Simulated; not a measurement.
Reactions of `CB(Cl)OC(C)=O`.

Gas-phase electronic energies from the program, PBE0-D4/def2-TZVP geometries. CBS: MP2 limit from def2 TZ/QZ plus the TZ coupled-cluster correction, frozen cores. Functionals use def2-TZVPP. B3LYP here is the variant with VWN-RPA as its local correlation; programs differ in this. For V outer-core shells are correlated without core-valence functions, which leaves a few kJ/mol of doubt a bond. Scalar relativity is left out up to krypton. Each species was taken in one conformer, which may not be the lowest.

```
                                                                                                                   reaction  ωB97X-V (eV)  B3LYP-D4 (eV)  CCSD(T)/CBS(def2) (eV)
                                       `CB(Cl)OC(C)=O` + `[O]=[V]([OH])([OH])[F]` → `C[O][V](=[O])([OH])[F]` + `CC(=O)OBCl`          0.93           0.88                    0.93
                                                      `CB(Cl)OC(C)=O` + `O[SiH2][SiH3]` → `CB(Cl)[SiH2]O` + `CC(=O)O[SiH3]`          0.43           0.43                    0.39
                                                            `CB(Cl)OC(C)=O` + `CN[SiH2]Cl` → `CNB(C)Cl` + `CC(=O)O[SiH2]Cl`         -0.60          -0.59                   -0.63
                                                                            `CB(Cl)OC(C)=O` + `BB` → `BB(C)Cl` + `BOC(C)=O`          0.05           0.04                    0.01
`CB(Cl)OC(C)=O` + `C[B-]1(F)OC(C(F)(F)F)=CC(C(F)(F)F)=[O+]1` → `C[B-]1(Cl)OC(C(F)(F)F)=CC(C(F)(F)F)=[O+]1` + `CB(F)OC(C)=O`         -0.08          -0.08                   -0.10
                                                                `CB(Cl)OC(C)=O` + `C=C1C=C1O` → `C=C1C=C1OC` + `CC(=O)OBCl`          0.94           0.93                    0.98
                                                                `CB(Cl)OC(C)=O` + `NC[SiH3]` → `CB(Cl)CN` + `CC(=O)O[SiH3]`          0.02           0.03                    0.00
```

Largest T1 diagnostic: 0.032, for `[O]=[V]([OH])([OH])[F]`, so its coupled-cluster energy is less sure.

Wall times of runs on species here (6 to 20 atoms): PBE0-D4/def2-TZVPP single point (20 runs), 0.75 to 18 s each on 2 to 11 threads, plus one NVIDIA H100 GPU for 5 of the runs; PBE0-D4/def2-TZVP vibrational analysis (13 runs), 17 s to 3.6 min each on 2 to 4 threads, plus one NVIDIA H100 GPU for one of the runs. They ran on various AMD EPYC, Arm Neoverse and Intel Xeon processors (where recorded). Some hosts and some GPUs were shared, and the program was a development build.
